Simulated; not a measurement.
Po, configuration [Xe] 4f14 5d10 6s1.5 6p4 7p0.5 (fractional occupations, a model configuration). Method: scalar-relativistic Kohn-Sham, PBE, spin-polarised, spherical densities, finite nucleus; open shells are filled with parallel spins first (spin-orbit coupling, left out, can overturn this in heavy ions); Fermi nuclear charge, rms radius 5.5628 fm; computed with a radial shooting solver on a logarithmic mesh with Libxc functionals.

Local quantities along the radius. ELF = 1/(1 + alpha^2) is the electron localisation function; alpha = (tau - tau_W)/tau_unif compares the Pauli kinetic energy density with that of the uniform gas (summed over spins). tau is taken from the large components.

r (bohr)    ELF    alpha
0.001427  0.999  0.02535
0.002013  0.999  0.03047
0.002862  0.998  0.03967
0.00407   0.997  0.05717
0.00574   0.991  0.09297
0.008162  0.968   0.1807
0.01151   0.856   0.4102
0.01637   0.511   0.9779
0.02309   0.335    1.407
0.03284   0.562   0.8829
0.04632   0.742   0.5889
0.06586   0.532   0.9378
0.09365   0.376    1.287
0.1321    0.689   0.6720
0.1878    0.496    1.007
0.2649    0.383    1.270
0.3767    0.719   0.6258
0.5314    0.424    1.165
0.7556    0.472    1.057
1.066     0.648   0.7372
1.516     0.369    1.306
2.155     0.495    1.010
3.04      0.648   0.7372
4.322     0.222    1.874
6.097     0.007    11.71
8.669     0.184    2.106
12.23     0.216    1.906
17.39     0.049    4.429
24.53     0.001    26.16

On this mesh the ELF has minima near r = 0.023, 0.079, 0.22, 0.63, 1.8, 6.1 bohr, which separate the shells, and maxima near 0.046 (0.74), 0.16 (0.69), 0.38 (0.72), 0.90 (0.65), 3.0 (0.65), 10 (0.26).

Time and hardware: the calculation behind this needed 0.41 s on one thread of Arm Neoverse V2. The host was shared, so the time is rough.
